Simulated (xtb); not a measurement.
Species: CHGeN, SMILES `N#[C][GeH]` (charge 0, multiplicity 1).

Problem. Give a relaxed geometry from xtb with GFN2-xTB.

Solution. One answer among several that fit: the end point of this relaxation (other conformers can exist; outside a Z-matrix the atoms follow the SMILES, hydrogens last).
Cartesian coordinates (Å) in one orientation:
```xyz
4

N      1.827    -0.067     0.470
C      0.773     0.105     0.040
Ge    -0.966     0.491    -0.809
H     -1.634    -0.529     0.251
```
